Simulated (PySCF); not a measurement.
Intended: H₂S, charge +1, doublet, at a GFN2-xTB geometry (a state made from the parent by changing its charge; the spin is typed, not shown lowest), M06L/def2-TZVP in PySCF.

PySCF was given this input:
```python
from pyscf import gto, scf, dft

mol = gto.Mole()
mol.atom = '''
S 
H  1 1.363841
H  1 1.363841 2 93.404178
'''
mol.basis = 'def2-tzvp'
mol.charge = 2
mol.spin = 1
mol.verbose = 3
mol.build()

mf = dft.UKS(mol)
mf.xc = 'm06l'
mf.kernel()
```

What the program printed (banner, timings and long lists left out):

```
Traceback (most recent call last):
  File "input.py", line 13, in <module>
  File "site-packages/pyscf/gto/mole.py", line 2604, in build
  File "site-packages/pyscf/gto/mole.py", line 2392, in nelec
RuntimeError: Electron number 16 and spin 1 are not consistent
Note mol.spin = 2S = Nalpha - Nbeta, not 2S+1
```

Task: What went wrong, and how is it mended?

Result: The charge was typed as 2. The run stops with an error: `RuntimeError: Electron number 16 and spin 1 are not consistent`. Mend: charge=1.
```diff
 mol.basis = 'def2-tzvp'
-mol.charge = 2
+mol.charge = 1
 mol.spin = 1
```
The mended run converges to -399.01800 Eh.
